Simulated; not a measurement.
The numbers below are computed, except where a source is named.
Es II, configuration [Xe] 4f14 5d10 5f13 6p6 7s1 (not the ground configuration). Level of theory: non-relativistic Kohn-Sham, revTPSS, spin-polarised, spherical densities, point nucleus; open shells are filled with parallel spins first (spin-orbit coupling, left out, can overturn this in heavy ions); meta-GGA in the generalised Kohn-Sham scheme; relativity is left out, which matters for an element this heavy (a radial shooting solver on a logarithmic mesh with Libxc functionals).

X-ray form factor f0, the Fourier transform of the density (f0(0) = 98):

sin(theta)/lambda (1/angstrom)  f0 (electrons)
0.05                                    96.681
0.1                                     93.369
0.15                                    89.070
0.2                                     84.343
0.25                                    79.505
0.3                                     74.806
0.4                                     66.351
0.5                                     59.252
0.6                                     53.288
0.8                                     44.095
1                                       37.625
1.25                                    31.594
1.5                                     26.542
2                                       18.728

Cost: the run behind this took 0.29 s (wall time) on one thread of AMD EPYC 7R43. The host was shared with other jobs.
